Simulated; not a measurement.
The numbers below are computed, except where a source is named.
Kinetic energies: the exact non-interacting value of the Kohn-Sham orbitals and orbital-free approximations, as 100 (|E| - |E exact|)/|E exact|, negative where the magnitude is too small. Species: Se4+ [Ar] 3d10 4s2; Hg+ [Xe] 4f14 5d10 6s1; Ga3+ [Ar] 3d10. Level of theory: non-relativistic Kohn-Sham, r2SCAN, spin-polarised, spherical densities, point nucleus; meta-GGA in the generalised Kohn-Sham scheme (a radial shooting solver on a logarithmic mesh with Libxc functionals). Every spin shell is full or empty, so the densities are truly spherical. Functionals are evaluated on that one density, not self-consistently.

exact (hartree): Se4+ 2396.30; Hg+ 18408.7; Ga3+ 1921.51
Thomas-Fermi: Se4+ -6.01; Hg+ -4.61; Ga3+ -6.25
von Weizsacker: Se4+ -52.57; Hg+ -64.58; Ga3+ -51.11
TF + vW: Se4+ +41.42; Hg+ +30.80; Ga3+ +42.65
TF + vW/5: Se4+ +3.47; Hg+ +2.47; Ga3+ +3.53
LC94: Se4+ +0.01; Hg+ +0.02; Ga3+ -0.06
APBEK: Se4+ +0.10; Hg+ +0.05; Ga3+ +0.03
revAPBEK: Se4+ +0.32; Hg+ +0.19; Ga3+ +0.27
Perdew 92: Se4+ -0.73; Hg+ -0.67; Ga3+ -0.80
Thakkar: Se4+ -0.48; Hg+ -0.78; Ga3+ -0.52
Pearson: Se4+ -1.12; Hg+ -0.83; Ga3+ -1.24
LKT: Se4+ +22.39; Hg+ +15.92; Ga3+ +23.17
PG1: Se4+ +17.72; Hg+ +12.41; Ga3+ +18.36
DePristo-Kress: Se4+ -0.09; Hg+ -0.19; Ga3+ -0.15
Ernzerhof: Se4+ -0.38; Hg+ -0.47; Ga3+ -0.42

Time and hardware: 3 timed runs behind this needed 0.16 to 0.3 s of wall time each, on one thread (processor not recorded).
